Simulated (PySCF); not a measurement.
**A computed series M(BH4)2**

Computed with PySCF 2.14.0, PBE0, def2-SVP on the ligands, density fitting, scalar-relativistic core potentials, no spin-orbit coupling, vacuum. Each member is relaxed from one template within its symmetry. Distances are means of the shortest metal–ligand contacts, charges and spins Mulliken's; removal energies are rigid, with the ligand's formal charge and no counterpoise, so too large; for an anion taken off a cation in vacuum most of it is the attraction of opposite charges, and multiply charged cations can part far more cheaply with an electron moved from ligand to metal. lcecp potentials hold a fixed number of 4f electrons in the core, out of states, spins and gaps.

```json
{"metal": "La", "basis on the metal": "lcecp-0-SVP with ECP47", "point group": "C2", "M–BH4 (Å)": "2.537", "charge on M (e)": "0.89", "dipole (D)": "1.12", "removal of one BH4 (eV)": "6.78", "strongest infrared band, degenerate modes summed (cm⁻¹)": "2264", "unstable modes (below −25 cm⁻¹)": "0"}
{"metal": "Nd", "basis on the metal": "lcecp-0-SVP with ECP50", "point group": "C2", "M–BH4 (Å)": "2.481", "charge on M (e)": "0.82", "dipole (D)": "0.65", "removal of one BH4 (eV)": "6.94", "strongest infrared band, degenerate modes summed (cm⁻¹)": "–", "unstable modes (below −25 cm⁻¹)": "not given"}
{"metal": "Eu", "basis on the metal": "lcecp-0-SVP with ECP53", "point group": "D3", "M–BH4 (Å)": "2.440", "charge on M (e)": "0.79", "dipole (D)": "0.04", "removal of one BH4 (eV)": "7.11", "strongest infrared band, degenerate modes summed (cm⁻¹)": "2265", "unstable modes (below −25 cm⁻¹)": "0"}
{"metal": "Yb", "basis on the metal": "lcecp-0-SVP with ECP60", "point group": "D3d", "M–BH4 (Å)": "2.365", "charge on M (e)": "0.63", "dipole (D)": "0.03", "removal of one BH4 (eV)": "7.42", "strongest infrared band, degenerate modes summed (cm⁻¹)": "2264", "unstable modes (below −25 cm⁻¹)": "0"}
{"metal": "Ra", "basis on the metal": "CRENBL with ECP78", "point group": "C2", "M–BH4 (Å)": "2.627", "charge on M (e)": "1.27", "dipole (D)": "6.84", "removal of one BH4 (eV)": "6.39", "strongest infrared band, degenerate modes summed (cm⁻¹)": "–", "unstable modes (below −25 cm⁻¹)": "2"}
```

Question: What does the calculation give for Dy, lcecp-0-SVP with ECP56?

Answer: point group: D3, M–BH4 (Å): 2.404, charge on M (e): 0.72, dipole (D): 0.08, removal of one BH4 (eV): 7.25, strongest infrared band, degenerate modes summed (cm⁻¹): 2266, unstable modes (below −25 cm⁻¹): 0.
```xyz
11

Dy    0.0001    0.0000    0.8126
B     2.5725   -0.0021    0.7987
H     3.7829    0.0013    0.7953
H     2.1080   -0.7928    1.6559
H     2.0988   -0.3474   -0.3111
H     2.1055    1.1329    1.0597
B    -2.5725    0.0021    0.7987
H    -3.7828   -0.0013    0.7952
H    -2.1080    0.7928    1.6560
H    -2.0989    0.3474   -0.3111
H    -2.1056   -1.1329    1.0597
```

From La to Yb the M–BH4 distance shrinks by 0.17 Å, the lanthanide contraction, and the energy to remove one BH4 rises by 0.64 eV.

Members with unstable modes aren't minima as they stand: saddle points kept by symmetry or, where the modes are soft, flat surfaces and noise. One start shape was tried for each, so a minimum needn't be the lowest isomer. Oxidation states forced by the potential, rare, strongly oxidising or of another configuration in reality: La(BH4)2, Nd(BH4)2, Dy(BH4)2.

Run times: 23 timed runs behind this (inputs of 11 atoms) took 0.5 s to 4.3 min of wall time each (median 26 s), on 2 threads of various Arm Neoverse and Intel Xeon processors. The hosts were shared with other jobs, which can slow a run.
